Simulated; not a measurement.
Reactions of C2H8GeO, SMILES `C[O][GeH2][CH3]`.

Calculated with an electronic-structure code (gas phase, PBE0-D4/def2-TZVP geometries, no zero-point term in ΔE). CCSD(T)/CBS adds triple-zeta CCSD(T) − MP2 to the extrapolated MP2 energy (def2 sets, frozen cores). This one scheme is used for every species, atoms too. Functionals use def2-TZVPP. B3LYP here is the variant with VWN-RPA as its local correlation; programs differ in this. No spin–orbit coupling; open shells (•) take unrestricted orbitals. Spin–orbit coupling would lower the free atoms: a little for C, O; clearly for Ge. Bonds to Br, Ge, Se are less sure, by a few kJ/mol each and by 10 to 20 or more in all where they break to atoms, as the def2 sets lack core-valence functions. Scalar relativity is left out up to krypton. Each species was taken in one conformer, which may not be the lowest.

```csv
reaction,B3LYP-D4 (kJ/mol),CCSD(T)/CBS(def2) (kJ/mol)
`C[O][GeH2][CH3]` + `CB(O)O` → `[CH3][GeH2][B](O)O` + `COC`,123,127
`C[O][GeH2][CH3]` + H₂Se → `C[O][GeH2][SeH]` + CH₄,-85,-79
`C[O][GeH2][CH3]` + HBr → `[CH3][GeH2][Br]` + CH₃OH,-58,-57
`C[O][GeH2][CH3]` + `[OH][Al]([F])[SeH]` → `[CH3][GeH2][SeH]` + `C[O][Al]([OH])[F]`,-49,-42
`C[O][GeH2][CH3]` + `[AlH3]` → `C[O][GeH2][AlH2]` + CH₄,-38,-31
`C[O][GeH2][CH3]` + H₂ → `C[O][GeH3]` + CH₄,-33,-26
`C[O][GeH2][CH3]` → `C[O][GeH3]` + `[CH2]` (triplet),465,477
`C[O][GeH2][CH3]` + `CS[Si](F)(F)F` → `C[S][GeH2][CH3]` + `CO[Si](F)(F)F`,-75,-77
`C[O][GeH2][CH3]` + `O=CO` → `[CH3][GeH2][O]C=O` + CH₃OH,-13,-14
`C[O][GeH2][CH3]` → 2 C• + Ge• + 8 H• + O•,4193,4214
```

Largest T1 diagnostic: 0.016, for `O=CO`.

Wall times of runs on species here (2 to 12 atoms): PBE0-D4/def2-TZVPP single point (23 runs), 0.05 to 7 s each; PBE0-D4/def2-TZVP vibrational analysis (21 runs), 0.15 s to 4 min each. They ran on 2 to 4 threads of various AMD EPYC, Arm Neoverse and Intel Xeon processors (where recorded). Some hosts were shared with other jobs. The program was a development build.
